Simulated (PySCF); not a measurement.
This PySCF input asks for the NMR shieldings of SMILES [C@@H]1(C)C[Se][C@@H]1BF, C4H8BFSe; the geometry comes from GFN2-xTB.

```python
import basis_set_exchange as bse
import numpy as np
from pyscf import gto, dft
from pyscf.prop import nmr

atoms = """
C    -0.791053    1.474588   -0.360835
C    -0.549108    0.048391   -0.828052
C    -1.115999   -1.039859    0.086092
Se    0.404601   -2.275488   -0.246809
C     0.918077   -0.394689   -0.842181
B     1.843397   -0.215418    0.399864
F     3.135047   -0.461452    0.245103
H    -1.857840    1.688934   -0.347200
H    -0.390684    1.624056    0.638418
H    -0.305232    2.177147   -1.034421
H    -0.969301   -0.073365   -1.831413
H    -1.125322   -0.752640    1.136580
H    -2.079996   -1.453182   -0.202472
H     1.394530   -0.400410   -1.821563
H     1.484469    0.061377    1.481320
"""
names = dict.fromkeys(["C", "Se", "B", "F", "H"], "pcSseg-1")
basis = {el: gto.basis.parse(bse.get_basis(n, elements=[el], fmt="nwchem")) for el, n in names.items()}
mol = gto.M(atom=atoms, basis=basis, charge=0, verbose=0)
mf = dft.RKS(mol, xc="PBE0")
mf.grids.level = 2
mf.grids.alignment = dft.numint.BLKSIZE   # the property module wants whole blocks of grid points
mf.conv_tol = 1e-9
mf.kernel()

calc = nmr.RKS(mf)   # GIAO
C = mf.mo_coeff
Co = C[:, mf.mo_occ > 0]
resp = mf.gen_response(singlet=True, hermi=2)
def vind(x):   # induced exchange potential for any number of trial vectors
    d = np.einsum("pi,xij,qj->xpq", C, 2 * x.reshape(-1, C.shape[1], Co.shape[1]), Co, optimize=True)
    return np.einsum("xpq,pi,qj->xij", resp(d - d.transpose(0, 2, 1)), C, Co, optimize=True).ravel()
mo1, _ = nmr.rhf.solve_mo1(calc, with_cphf=vind)
sigma = calc.kernel(mo1)
for i, s in enumerate(sigma):   # ppm
    w = np.linalg.eigvalsh((s + s.T) / 2)
    print("%2d %-2s iso %8.1f  s11 %8.1f  s22 %8.1f  s33 %8.1f" % (i, mol.atom_pure_symbol(i), w.mean(), *w))
```

Question: Give the expected output.

Answer: 
```
 0 C  iso    162.2  s11    145.8  s22    152.3  s33    188.4
 1 C  iso    148.0  s11    124.5  s22    153.5  s33    166.1
 2 C  iso    152.9  s11    135.6  s22    140.7  s33    182.3
 3 Se iso   1761.8  s11   1038.8  s22   1519.6  s33   2727.1
 4 C  iso    138.3  s11    112.5  s22    127.3  s33    175.1
 5 B  iso     68.9  s11     45.3  s22     68.2  s33     93.2
 6 F  iso    265.1  s11     97.5  s22    205.2  s33    492.7
 7 H  iso     30.9  s11     26.5  s22     28.0  s33     38.2
 8 H  iso     30.2  s11     25.6  s22     30.8  s33     34.3
 9 H  iso     30.8  s11     26.8  s22     27.8  s33     37.8
10 H  iso     28.2  s11     24.7  s22     28.0  s33     31.9
11 H  iso     28.6  s11     24.6  s22     26.9  s33     34.2
12 H  iso     29.0  s11     24.4  s22     26.1  s33     36.5
13 H  iso     28.2  s11     24.9  s22     26.0  s33     33.5
14 H  iso     26.3  s11     24.1  s22     26.2  s33     28.6
```

These numbers come from an equivalent density-fitted implementation of the same equations, which agrees with the script to about 0.01 ppm for H and up to a few tenths of a ppm for heavy atoms, so last digits may differ.

Relativistic effects, spin–orbit coupling among them, are left out; they matter for Se and for the light atoms bonded to it.

Size and cost of the density-fitted run: 183 basis functions, 55 s wall time on 1 thread of an Arm Neoverse N1, shared host; peak memory 0.97 GiB.
